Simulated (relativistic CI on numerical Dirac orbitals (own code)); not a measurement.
# Electric-dipole lines of Md LXXIX

These numbers are calculated, not measured: Dirac-Coulomb-Breit CI, KLI orbitals optimised for each configuration, model QED (radiative potential, 1s self-energy scaled to tabulated hydrogen-like ionisation energies), unscaled Slater integrals (own radial code, finite nucleus).

Configurations in the expansion (outside the closed core [Ne]): 3s²3p⁶3d⁵, 3s²3p⁵3d⁶, 3s²3p⁴3d⁷, 3s3p⁶3d⁶, 3p⁶3d⁷, 3s3p⁵3d⁷, 3s²3p⁶3d⁴4s, 3s²3p⁶3d⁴4p, 3s²3p⁴3d⁶4s, 3s²3p⁵3d⁵4s, 3s²3p⁶3d⁴4f, 3s²3p⁶3d³4s², 3s3p⁶3d⁵4s. Levels of other configurations are missing.

| λ vac (nm) | Lower | Upper | A (s⁻¹) | E lower (Ry) | E upper (Ry) |
| --- | --- | --- | --- | --- | --- |
| 1.4333 | 3s²3p⁶3d⁵ ⁶S5/2 [2] | 3s²3p⁵3d⁶ ⁴D°3/2 [76] | 4.48e+12 | 21.256 | 84.835 |
| 1.4347 | 3s²3p⁶3d⁵ ²H11/2 [3] | 3s²3p⁵3d⁶ ²G°9/2 [82] | 4.85e+12 | 22.347 | 85.861 |
| 1.4355 | 3s²3p⁶3d⁵ ⁴G7/2 [4] | 3s²3p⁵3d⁶ ²D°5/2 [81] | 5.90e+12 | 22.373 | 85.854 |
| 1.4389 | 3s²3p⁶3d⁵ ²G9/2 [6] | 3s²3p⁵3d⁶ ²F°7/2 [83] | 6.79e+12 | 23.140 | 86.470 |
| 1.4394 | 3s²3p⁶3d⁵ ⁴G11/2 [12] | 3s²3p⁵3d⁶ ²H°9/2 [121] | 4.89e+12 | 44.354 | 107.662 |
| 1.4449 | 3s²3p⁶3d⁵ ²I13/2 [15] | 3s²3p⁵3d⁶ ²H°11/2 [123] | 6.70e+12 | 44.764 | 107.831 |
| 1.4464 | 3s²3p⁶3d⁵ ²D5/2 [1] | 3s²3p⁵3d⁶ ²P°3/2 [36] | 6.32e+12 | 0.000 | 63.002 |
| 1.4464 | 3s²3p⁶3d⁵ ⁴G9/2 [14] | 3s²3p⁵3d⁶ ²F°7/2 [120] | 4.81e+12 | 44.636 | 107.637 |
| 1.4490 | 3s²3p⁶3d⁵ ²D5/2 [1] | 3s²3p⁵3d⁶ ²D°5/2 [35] | 7.37e+12 | 0.000 | 62.890 |
| 1.4646 | 3s²3p⁶3d⁵ ⁶S5/2 [2] | 3s²3p⁵3d⁶ ²F°5/2 [67] | 2.36e+12 | 21.256 | 83.476 |
| 1.4686 | 3s²3p⁶3d⁵ ²H11/2 [3] | 3s²3p⁵3d⁶ ²G°9/2 [74] | 1.79e+12 | 22.347 | 84.398 |
| 1.4694 | 3s²3p⁵3d⁶ ²D°5/2 [35] | 3s²3p⁴3d⁷ ²D5/2 [155] | 1.12e+13 | 62.890 | 124.904 |
| 1.4697 | 3s²3p⁶3d⁵ ²H11/2 [3] | 3s²3p⁵3d⁶ ²H°11/2 [72] | 5.65e+12 | 22.347 | 84.351 |
| 1.4736 | 3s²3p⁵3d⁶ ⁴G°11/2 [28] | 3s²3p⁴3d⁷ ⁴G11/2 [143] | 4.40e+12 | 56.724 | 118.562 |
| 1.4876 | 3s²3p⁶3d⁵ ²G9/2 [6] | 3s²3p⁵3d⁶ ²G°9/2 [74] | 3.04e+12 | 23.140 | 84.398 |
| 1.4897 | 3s²3p⁶3d⁵ ⁴G7/2 [4] | 3s²3p⁵3d⁶ ⁴D°7/2 [68] | 2.04e+12 | 22.373 | 83.544 |
| 1.4959 | 3s²3p⁶3d⁵ ²F7/2 [8] | 3s²3p⁵3d⁶ ²G°7/2 [77] | 3.24e+12 | 24.113 | 85.032 |
| 1.5031 | 3s²3p⁶3d⁵ ²D5/2 [1] | 3s²3p⁵3d⁶ ⁴D°7/2 [33] | 2.15e+12 | 0.000 | 60.624 |
| 1.5135 | 3s²3p⁶3d⁵ ⁴G11/2 [12] | 3s²3p⁵3d⁶ ⁴G°11/2 [106] | 2.95e+12 | 44.354 | 104.563 |
| 1.5159 | 3s²3p⁶3d⁵ ²I13/2 [15] | 3s²3p⁵3d⁶ ²I°13/2 [109] | 3.21e+12 | 44.764 | 104.878 |

Terms are leading LS components. Brackets give the number of a level in order of energy, since labels repeat. The list gives strong lines, with weight on those to low levels, without lines whose two gauges differ by over a factor of 2.5, among the lowest 200 of 2800 levels, so that lines to higher ones, which can be the strongest, are missing. Levels whose partners in the same complex of configurations lie outside the list can be far off, and so can their lines. Rates are taken at the computed energies, electric ones in the length gauge.

At this charge energies of transitions that change n are usually good to better than 1 %, and those within a shell (Δn = 0) to a few per cent.

LS names give the leading component of a level, which can be under half, so a name can repeat, a term be missing and a line seem to break the LS rules.

Cost: the calculation behind this took 2.3 s of wall time on one thread (processor not recorded).
